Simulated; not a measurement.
Task: The table gives one normalised radial function P(r) = r R(r) (large component) of Rn+ in [Hg] 6p5 (r in bohr). Calculated with a radial shooting solver on a logarithmic mesh with Libxc functionals: Dirac Kohn-Sham, BLYP, spin-unpolarised, spherical densities, finite nucleus; open shells fill j = l - 1/2 first; Fermi nuclear charge, rms radius 5.6915 fm.

r           P
0.001074   0.0482
0.00124    0.0531
0.001444   0.0584
0.001681   0.0641
0.001957   0.0701
0.002278   0.0762
0.002652   0.0822
0.003087   0.0881
0.003594   0.0935
0.004184   0.0981
0.004832   0.1013
0.005625   0.1030
0.006548   0.1024
0.007623   0.0988
0.008874   0.0914
0.01033    0.0796
0.01203    0.0627
0.014      0.0403
0.0163     0.0124
0.01882   -0.0184
0.02192   -0.0540
0.02551   -0.0902
0.0297    -0.1231
0.03458   -0.1473
0.04025   -0.1569
0.04686   -0.1463
0.05455   -0.1112
0.06351   -0.0514
0.07335    0.0232
0.08539    0.1086
0.0994     0.1821
0.1157     0.2205
0.1347     0.2037
0.1568     0.1232
0.1826    -0.0096
0.2126    -0.1602
0.2474    -0.2776
0.2858    -0.3116
0.3327    -0.2371
0.3873    -0.0584
0.4509     0.1724
0.5249     0.3743
0.6111     0.4667
0.7114     0.4012
0.8281     0.1814
0.9641    -0.1365
1.113     -0.4502
1.296     -0.7146
1.509     -0.8572
1.757     -0.8651
2.045     -0.7623
2.381     -0.5945
2.772     -0.4119
3.227     -0.2527
3.756     -0.1362
4.338     -0.0666
5.05      -0.0267
5.879     -0.0089
6.844     -0.0024
7.968     -0.0005

Which n and l does it have? It may be an empty orbital.

Result: n = 6, l = 0: the number of nodes gives n - l - 1 = 5, the rise at small r points to l (this Dirac orbital starts outside the nucleus as r^gamma with gamma = sqrt((l + 1)^2 - (Z/c)^2) = 0.78; the j = 1/2 orbital of l + 1 starts with the same power, but with a smaller coefficient, and then steepens), and the extent must fit the shell. The curve is that of 6s1/2. 6s1/2: eigenvalue -30.236 eV, 5 radial nodes at r = 0.0173, 0.0703, 0.181, 0.403, 0.906 bohr, <r> = 1.84 bohr, 90 % of the charge inside 2.65 bohr.

Timing: the calculation behind this took 0.23 s of wall time on one thread (processor not recorded).
